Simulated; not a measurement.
The gradient vanishes at this geometry of Pb2Br2.

```xyz
4

Pb    -0.0665     0.0000    -1.4293
Pb     0.0665     0.0000     1.4293
Br    -2.2731     0.0000    -2.7817
Br     2.2731     0.0000     2.7817
```
Charge 0, spin multiplicity 1.

Question: A frequency calculation with PBE0-D3(BJ)/def2-TZVP with def2 ECPs, restricted follows. What does it show?

Answer: First-order saddle, 44i cm⁻¹ (smaller imaginary values count as noise). Modes (cm⁻¹): 44i, 8i, 34, 108, 211, 221. The lowest imaginary mode moves mainly Br4, Br3. Stepping along it and relaxing lowers the energy by 44.1 kcal/mol: the atoms rearrange to a network that is three-dimensional, 5 bonds (2 Br with 2 neighbours, 2 Pb with 3 neighbours), and the point group is then C2v (minimum). The finite-difference Hessian keeps the D3 coordination weights fixed. Spin–orbit coupling is left out, which matters for heavy atoms.
